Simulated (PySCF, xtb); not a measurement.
C4H7ClSi, SMILES C[Si](C#C)(C)Cl.

xtb 6.7.1 with GFN2-xTB at its own geometry gives an orbital gap of 5.19 eV and a dipole moment of 2.06 D.

The structure is a stationary point at B3LYP-D3(BJ)/def2-SVP.

**Question.** What does PBE/def2-TZVP run with PySCF give? (The exact figures need the calculation; the answer reports its results.)

**Answer.** gap 5.69 eV (levels -6.96 and -1.27 eV), dipole 2.04 D.
